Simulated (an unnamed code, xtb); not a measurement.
GFN2-xTB against B3LYP (VWN5)-D3(BJ) for [BH2(OH)2]−, multiplicity 1. Each level is taken at its own relaxed geometries (xtb for GFN2-xTB; the unnamed code for the rest; where no basis is named, def2-TZVPD; correlated levels with the program's default frozen cores; DFT functionals carry a dispersion term only where D3 is named).

The structure compared is the lowest at B3LYP (VWN5)-D3(BJ) among those that both levels reach and that pass the checks made (modes over 15 cm⁻¹, clear bonding, no singlet with degenerate open orbitals and, where defined, T1 under 0.022 for singlets or 0.03 for open shells and <S²> within 0.1 of the pure value). Its geometry at GFN2-xTB:

```xyz
7

B      0.3340    -0.2211     0.2107
O      0.5317     0.8731    -0.8004
H      0.0535     1.6272    -0.4547
O     -1.1322    -0.4751     0.4213
H     -1.4808    -0.6824    -0.4461
H      0.7930     0.0962     1.3089
H      0.9009    -1.2177    -0.2395
```
Charge -1, spin multiplicity 1.

```csv
quantity,GFN2-xTB,B3LYP (VWN5)-D3(BJ),MP2
mean B–H bond (Å),1.232,___,1.241
mean O–B bond (Å),1.503,___,1.508
mean O–H bond (Å),0.957,___,0.965
highest mode (cm⁻¹),3644,___,3826
harmonic zero-point energy (kcal/mol),28.97,___,30.58
```

### Question
Estimate the withheld B3LYP (VWN5)-D3(BJ) values from the levels shown.

### Answer

- mean B–H bond (Å), B3LYP (VWN5)-D3(BJ): 1.245
- mean O–B bond (Å), B3LYP (VWN5)-D3(BJ): 1.503
- mean O–H bond (Å), B3LYP (VWN5)-D3(BJ): 0.963
- highest mode (cm⁻¹), B3LYP (VWN5)-D3(BJ): 3797
- harmonic zero-point energy (kcal/mol), B3LYP (VWN5)-D3(BJ): 30.15

GFN2-xTB − B3LYP (VWN5)-D3(BJ): mean B–H bond (Å) -0.013; mean O–B bond (Å) 0.000; mean O–H bond (Å) -0.005; highest mode (cm⁻¹) -153; harmonic zero-point energy (kcal/mol) -1.18.

The ab initio and DFT runs are restricted. MP2 started from a stationary point reached with B3LYP (VWN5)-D3(BJ)/def2-TZVPD. Only some starts were tried; other isomers or loose complexes may lie lower. Modes are matched by rank, not by symmetry. 

B3LYP (VWN5)-D3(BJ) is itself an approximate functional, so these are differences between two approximations. Differences are taken before rounding.
Bonds are judged by distance (1.2 times the sum of covalent radii, 1.32 for bridging hydrogen, 1.5 where pieces are held stiffly; atoms across a flat four-ring of two O, N, S or halogen bridges, and doubly bridged s-block atoms, are not joined).
